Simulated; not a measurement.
A nudged elastic band was laid between two geometries of C3H8SSi (13 atoms, charge 0, multiplicity 1).

All numbers below come from an electronic-structure code, RKS CAM-B3LYP-D4/6-31G*.

```json
{"movable images": "7", "climbing image": "yes", "spring": "5.0 eV/Å²", "optimiser": "quadratic models (default)", "start path": "IDPP", "force threshold": "0.03 eV/Å", "iteration limit": "52", "end points": "relaxed"}
```

Image 0:

```xyz
13
Properties=species:S:1:pos:R:3
C -2.545 -0.050 1.252
S -1.177 -1.228 1.063
C -0.043 -0.252 0.137
C 1.137 -0.687 -0.317
Si 2.288 0.413 -1.268
H -3.308 -0.546 1.855
H -2.979 0.214 0.285
H -2.219 0.852 1.774
H -0.372 0.771 -0.042
H 1.421 -1.720 -0.115
H 3.593 0.576 -0.576
H 2.572 -0.126 -2.624
H 1.652 1.749 -1.408
```

Image 8:

```xyz
13
Properties=species:S:1:pos:R:3
C -2.754 -0.143 0.661
S -1.454 -1.350 0.284
C -0.092 -0.273 -0.003
C 1.151 -0.681 -0.279
Si 2.531 0.520 -0.586
H -2.518 0.428 1.561
H -3.670 -0.710 0.838
H -2.920 0.534 -0.179
H -0.338 0.786 0.057
H 1.345 -1.753 -0.324
H 3.641 0.347 0.387
H 3.108 0.361 -1.947
H 1.990 1.898 -0.454
```

(1) Which bonds break or form, and what moves?

(2) Give the energies along the band, and the barrier.

(3) What is the geometry of the highest image?

(4) What are the harmonic wavenumbers there?

Answers

(1) No bond is made or broken. The dihedral H8–C1–S2–C3 goes from -60 to 60°. The two ends are copies of one structure, up to a mirror image or an exchange of like atoms.

(2) It converged. The highest image is number 4 of 0 to 8, 0.052 eV above the ends, which have the same energy within 2 meV. A vibrational analysis at the climbing image gives one clearly imaginary mode, 150i cm⁻¹: a first-order saddle point.

```csv
image,path coordinate (Å),energy (eV),dihedral H8–C1–S2–C3 (°)
0,0.00,0.000,-60
1,0.47,0.001,-53
2,0.94,0.015,-38
3,1.42,0.038,-20
4,1.89,0.052,0
5,2.37,0.038,20
6,2.84,0.014,38
7,3.32,0.001,54
8,3.80,0.000,60
```

(3) 
```xyz
13
Properties=species:S:1:pos:R:3:forces:R:3
C -2.743 -0.127 0.821 0.00 0.00 0.00
S -1.408 -1.319 0.488 0.00 0.00 0.00
C -0.075 -0.261 0.038 0.00 0.00 0.00
C 1.143 -0.691 -0.303 0.00 0.00 0.00
Si 2.501 0.485 -0.765 0.00 0.00 0.00
H -3.078 -0.222 1.855 0.00 0.00 0.00
H -3.583 -0.311 0.150 0.00 0.00 0.00
H -2.384 0.892 0.661 0.00 0.00 0.00
H -0.315 0.800 0.056 0.00 0.00 0.00
H 1.334 -1.764 -0.305 0.00 0.00 0.00
H 3.671 0.365 0.144 0.00 0.00 0.00
H 2.990 0.249 -2.148 0.00 0.00 0.00
H 1.969 1.871 -0.677 0.00 0.00 0.00
```

(4) 150i, 40, 132, 136, 181, 295, 354, 636, 639, 741, 808, 809, 843, 952, 960, 987, 1004, 1011, 1013, 1236, 1345, 1416, 1502, 1531, 1669, 2265, 2266, 2272, 3103, 3172, 3191, 3193, 3194 cm⁻¹.

Run time: 6.7 min on 2 threads of Arm Neoverse N1, on a shared host, peak memory 0.28 GiB.
